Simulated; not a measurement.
Z-matrix (Å, degrees):
```
Si
Si 1 2.3488
Si 1 2.3515 2 109.59
Si 1 2.3516 2 109.07 3 -120.04
Si 1 2.3518 2 109.19 4 -119.72
Si 2 2.3577 1 109.89 3 59.40
H 6 1.5111 2 109.02 1 -179.55
Si 5 2.3585 1 109.29 2 179.43
H 8 1.5117 5 108.98 1 -179.92
Si 2 2.3586 1 109.53 3 -60.32
H 10 1.5125 2 108.96 1 -179.91
Si 4 2.3586 1 109.37 2 -179.99
H 12 1.5117 4 108.96 1 -179.78
Si 3 2.3586 1 109.29 2 179.89
H 14 1.5118 3 109.00 1 -179.73
Si 4 2.3587 1 109.53 2 -60.02
H 16 1.5118 4 108.71 1 -179.47
Si 5 2.3587 1 109.40 2 59.13
H 18 1.5119 5 108.78 1 -179.59
Si 5 2.3588 1 109.56 2 -60.66
H 20 1.5118 5 108.80 1 -179.50
Si 4 2.3589 1 109.49 2 59.92
H 22 1.5118 4 108.78 1 -179.95
Si 3 2.3590 1 109.44 2 -60.00
H 24 1.5118 3 108.78 1 -179.71
Si 3 2.3591 1 109.35 2 59.85
H 26 1.5118 3 108.85 1 -179.75
Si 18 2.3591 19 109.69 5 123.13
H 28 1.5038 18 112.56 19 -50.28
H 28 1.5108 29 107.90 16 118.10
Si 16 2.3593 17 109.51 4 123.50
H 31 1.5049 16 112.17 17 -49.02
H 31 1.5111 32 107.50 16 -117.83
Si 6 2.3594 7 109.82 2 123.26
H 34 1.5039 6 112.63 7 -49.62
H 34 1.5110 35 107.76 32 177.36
Si 31 2.3594 32 113.01 35 58.68
C 37 1.8859 31 111.87 32 48.17
C 38 1.3486 37 124.77 31 -8.39
H 39 1.1039 38 121.90 37 -179.05
H 39 1.1044 40 116.15 38 -179.97
H 38 1.1068 39 118.64 40 -0.33
Si 10 2.3597 11 109.66 42 162.58
H 43 1.5038 10 112.51 11 -49.88
H 43 1.5110 44 107.86 10 -118.29
Si 6 2.3598 7 109.94 2 -124.35
H 46 1.5040 6 112.69 7 49.58
H 46 1.5111 47 107.80 44 178.40
Si 20 2.3599 21 109.75 5 123.39
H 49 1.5040 20 112.55 21 -49.47
H 49 1.5110 50 107.81 20 -118.16
Si 22 2.3599 23 109.76 4 123.43
H 52 1.5039 22 112.50 23 -49.80
H 52 1.5110 53 107.86 22 -118.14
Si 26 2.3599 27 109.71 3 123.64
H 55 1.5038 26 112.56 27 -49.91
H 55 1.5110 56 107.86 26 -118.13
Si 14 2.3600 15 109.72 3 123.59
H 58 1.5039 14 112.53 15 -49.93
H 58 1.5110 59 107.85 53 178.71
Si 12 2.3601 13 109.73 4 123.62
H 61 1.5038 12 112.55 13 -49.62
H 61 1.5109 62 107.85 29 178.23
Si 14 2.3603 15 109.74 3 -123.88
H 64 1.5039 14 112.52 15 50.01
H 64 1.5109 65 107.84 56 178.66
Si 18 2.3608 19 109.98 5 -124.36
H 67 1.5047 18 112.48 19 50.04
H 67 1.5112 68 107.65 50 176.28
```
Charge 0, multiplicity 1.

### Question
Estimate the dipole moment, vertical ionisation energy (Delta-SCF), HOMO–LUMO gap, HOMO and LUMO that the program with PBE-D3(BJ)/def2-SVP returns for this input.

### Answer

dipole moment: 1.02 D
vertical ionisation energy (Delta-SCF): 7.45 eV
HOMO–LUMO gap: 3.70 eV
HOMO: -6.09 eV
LUMO: -2.39 eV
